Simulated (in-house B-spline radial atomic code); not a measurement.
# Binding energies in Hf II (Hf+)

NIST's tabulated ground configuration is [Xe] 4f14 5d1 6s2; each binding energy is the energy of the ion with one electron taken from that subshell, relaxed, less that of the parent. Computed with a radial B-spline atomic code at the basis-set limit: Dirac-Kohn-Sham B3LYP, spherical fractional occupations, Fermi nucleus of rms radius 5.347 fm. Energies include first-order Breit, QED and recoil terms.

Caution: exact exchange at fractional occupations of open shells leaves self-interaction of up to several eV.

```tsv
subshell	X-ray name	binding energy (eV)	-ε (eV)	relaxation (eV)
1s	K	65499.2	65303.7	-478.3
2s	L1	11241	11197.7	-81.5
2p1/2	L2	10762.2	10692.6	-106.3
2p3/2	L3	9575.4	9500.0	-99.1
3s	M1	2583.7	2570.4	-20.9
3p1/2	M2	2361.8	2346.1	-22.7
3p3/2	M3	2108.5	2089.7	-23.0
3d3/2	M4	1736	1710.4	-28.3
3d5/2	M5	1681.4	1654.5	-28.5
4s	N1	539.2	531.4	-9.5
4p1/2	N2	447.3	439.2	-9.4
4p3/2	N3	389.9	380.4	-10.3
4d3/2	N4	238.4	228.7	-10.0
4d5/2	N5	228.1	217.9	-10.3
5s	O1	85.46	79.28	-6.41
5p1/2	O2	58.26	52.42	-5.99
5p3/2	O3	50.49	44.43	-6.11
4f5/2	N6	39.74	30.26	-9.34
4f7/2	N7	38.13	28.47	-9.45
6s	P1	15.54	12.48	-3.09
5d	O4,5	14.58	9.94	-4.61
```

Relaxation = -ε minus the binding energy without Breit, QED and recoil terms. With a density functional, K lines can miss by some tenths of a per cent, more in light atoms. For a density functional the relaxation so defined is negative, because -ε of a Kohn-Sham level is smaller than the binding energy.

Emission lines follow as differences of binding energies, with λ = 12398.42 eV·Å / E:

```json
{"line": "K-L3", "holes": "1s → 2p3/2", "energy (eV)": "55923.8", "wavelength (Å)": "0.2217"}
{"line": "K-L2", "holes": "1s → 2p1/2", "energy (eV)": "54737.0", "wavelength (Å)": "0.22651"}
{"line": "K-M3", "holes": "1s → 3p3/2", "energy (eV)": "63390.7", "wavelength (Å)": "0.19559"}
{"line": "L3-M5", "holes": "2p3/2 → 3d5/2", "energy (eV)": "7894.0", "wavelength (Å)": "1.5706"}
{"line": "L2-M4", "holes": "2p1/2 → 3d3/2", "energy (eV)": "9026.2", "wavelength (Å)": "1.3736"}
{"line": "L1-M3", "holes": "2s → 3p3/2", "energy (eV)": "9132.5", "wavelength (Å)": "1.3576"}
{"line": "L3-M1", "holes": "2p3/2 → 3s", "energy (eV)": "6991.7", "wavelength (Å)": "1.7733"}
{"line": "L2-N4", "holes": "2p1/2 → 4d3/2", "energy (eV)": "10523.8", "wavelength (Å)": "1.1781"}
{"line": "M5-N7", "holes": "3d5/2 → 4f7/2", "energy (eV)": "1643.3", "wavelength (Å)": "7.545"}
{"line": "M4-N6", "holes": "3d3/2 → 4f5/2", "energy (eV)": "1696.3", "wavelength (Å)": "7.3093"}
```

Problem. What screening constant σ does Moseley's law, E = (3/4)·13.6057 eV·(Z - σ)², need for K-L3?

Solution. σ = -2.03.

Moseley's non-relativistic formula needs a falling, then negative, screening constant for heavy elements, because relativity binds the 1s electron more strongly than the formula allows.

Problem. What does it cost to remove both a 1s and a 4d3/2 electron?

Solution. 65768 eV, which is 30.56 eV more than the two single binding energies together.

Problem. What does it cost to remove both a 5s and a 5p1/2 electron?

Solution. 158.51 eV, which is 14.79 eV more than the two single binding energies together.

Problem. What does it cost to remove both a 2p3/2 and a 4d3/2 electron?

Solution. 9844.3 eV, which is 30.46 eV more than the two single binding energies together.

Timing: 34 timed runs behind this needed 0.85 to 1.4 s of wall time each (median 0.99 s), on one thread (processor not recorded).
